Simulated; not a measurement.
Problem. The mean radii <r> (bohr) of the occupied orbitals of an atom or ion are listed with their occupations. Calculated with a radial shooting solver on a logarithmic mesh with Libxc functionals: scalar-relativistic Kohn-Sham, LB94 model potential, spin-polarised, spherical densities, finite nucleus; Fermi nuclear charge, rms radius of each element as measured or else 0.836 A^(1/3) + 0.57 fm.

| orbital | occ. | <r> |
|---|---|---|
| 1s down | 1 | 0.01141 |
| 1s up | 1 | 0.01141 |
| 2s down | 1 | 0.04783 |
| 2s up | 1 | 0.04783 |
| 2p down | 3 | 0.04626 |
| 2p up | 3 | 0.04626 |
| 3s up | 1 | 0.1239 |
| 3s down | 1 | 0.1239 |
| 3p up | 3 | 0.1309 |
| 3p down | 3 | 0.1309 |
| 3d up | 5 | 0.1199 |
| 3d down | 5 | 0.1199 |
| 4s up | 1 | 0.2656 |
| 4s down | 1 | 0.2657 |
| 4p up | 3 | 0.2913 |
| 4p down | 3 | 0.2914 |
| 4d up | 5 | 0.3004 |
| 4d down | 5 | 0.3005 |
| 4f up | 7 | 0.2881 |
| 4f down | 7 | 0.2882 |
| 5s up | 1 | 0.5290 |
| 5s down | 1 | 0.5282 |
| 5p up | 3 | 0.5985 |
| 5p down | 3 | 0.5972 |
| 5d up | 5 | 0.6718 |
| 5d down | 5 | 0.6697 |
| 6s up | 1 | 1.025 |
| 6s down | 1 | 1.027 |
| 5f up | 4 | 0.7889 |
| 6p up | 3 | 1.183 |
| 6p down | 3 | 1.188 |

Name the element and its charge. Open shells, if any, are filled with parallel spins first.

Solution. Z = 103, lawrencium, charge +13: Lr13+ in [Rn] 5f4. The 1s radius gives Z: for a bare nucleus <r> = (2 gamma + 1)/(2Z) with gamma = sqrt(1 - (Z/c)^2), 0.01126 bohr for Z = 103, and screening makes it slightly larger (0.01141 here). The occupations add up to 90, and the charge is Z minus that.

Run time: the run behind this took 0.38 s of wall time on one thread (processor not recorded).
